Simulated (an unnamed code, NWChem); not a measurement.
**Ligand exchange: InH2(NH2) + Si(CH3)(NH2)2(SiH3) → SiH3(InH2) + Si(CH3)(NH2)3**

Species: InH2(NH2), singlet; Si(CH3)(NH2)2(SiH3), singlet; SiH3(InH2), singlet; Si(CH3)(NH2)3, singlet. The partners trade NH2 for SiH3: In–NH2 and Si–SiH3 bonds give way to In–SiH3 and Si–NH2.

Shapes, held fixed at every level: PBE0-D4/def2-TZVP. Flexible molecules stand in one conformer, not always the lowest. Programs: the unnamed code. Electronic energies: no zero-point or thermal term.

```tsv
level	kind	ΔE (kJ/mol)	less CCSD(T)/def2-TZVPP
HF/def2-TZVPP	Hartree–Fock	-100.2	-17.0
PBE-D4/def2-TZVPP	GGA	-72.7	+10.5
PBE0-D4/def2-TZVPP	global hybrid	-82.7	+0.5
wB97M-V/def2-TZVPP	range-separated hybrid	-89.7	-6.5
B2PLYP/def2-TZVPP	double hybrid	-83.5	-0.3
MP2/def2-TZVPP	perturbation theory	-84.5	-1.3
CCSD/def2-TZVPP	coupled cluster or CI	-87.3	-4.1
CCSD(T)/def2-TZVPP	coupled cluster or CI	-83.2	0.0
```

The highest level, CCSD(T)/def2-TZVPP, gives ΔE = -83.2 kJ/mol; the levels span -100.2 to -72.7. The column of differences is taken from that level and isn't an error. No measured value is set beside it here. For atoms past krypton def2 sets carry core potentials with scalar relativity. Correlated rows may include outer-core shells of In, which these sets cover unevenly.
